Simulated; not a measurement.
Reactions of `O[SiH]([SiH3])[SeH]`.

Calculated with an electronic-structure code (gas phase, PBE0-D4/def2-TZVP geometries, no zero-point term in ΔE). CCSD(T)/CBS adds triple-zeta CCSD(T) − MP2 to the extrapolated MP2 energy (def2 sets, frozen cores). This one scheme is used for every species. Functionals use def2-TZVPP. def2 core potentials past Kr. For Se, Sn outer-core shells are correlated without core-valence functions, which leaves a few kJ/mol of doubt a bond. Scalar relativity is left out up to krypton. Each species was taken in one conformer, which may not be the lowest.

```tsv
reaction	ωB97X-V (kJ/mol)	CCSD/CBS(def2) (kJ/mol)	CCSD(T)/CBS(def2) (kJ/mol)
`O[SiH]([SiH3])[SeH]` + `F[SiH](F)[SeH]` → `F[Si](F)([SeH])[SeH]` + `O[SiH2][SiH3]`	10	12	13
`O[SiH]([SiH3])[SeH]` + `CO[Si](O)(O)O` → `CO[Si](O)(O)O[SiH3]` + `O[SiH2][SeH]`	-111	-116	-112
`O[SiH]([SiH3])[SeH]` + `FC1=NCO1` → `O[SiH](F)[SiH3]` + `[SeH]C1=NCO1`	-85	-95	-94
`O[SiH]([SiH3])[SeH]` + `BOCO` → `BOCO[SiH3]` + `O[SiH2][SeH]`	-82	-86	-83
`O[SiH]([SiH3])[SeH]` + `[Cl][SnH3]` → `[Cl][SnH2][SeH]` + `O[SiH2][SiH3]`	-4	-10	-9
`O[SiH]([SiH3])[SeH]` + `N=C([SiH3])CCl` → `O[SiH]([SiH3])CCl` + `N=C([SiH3])[SeH]`	73	75	74
`O[SiH]([SiH3])[SeH]` + PH₃ → `O[SiH]([SiH3])P` + H₂Se	46	50	49
```

Largest T1 diagnostic: 0.014, for `FC1=NCO1`.

Wall-clock times of runs on species here: PBE0-D4/def2-TZVP vibrational analysis (13 runs), 4.5 s to 5 min each. They ran on 2 to 4 threads of various AMD EPYC, Arm Neoverse and Intel Xeon processors (where recorded). Some shared hosts; development build.
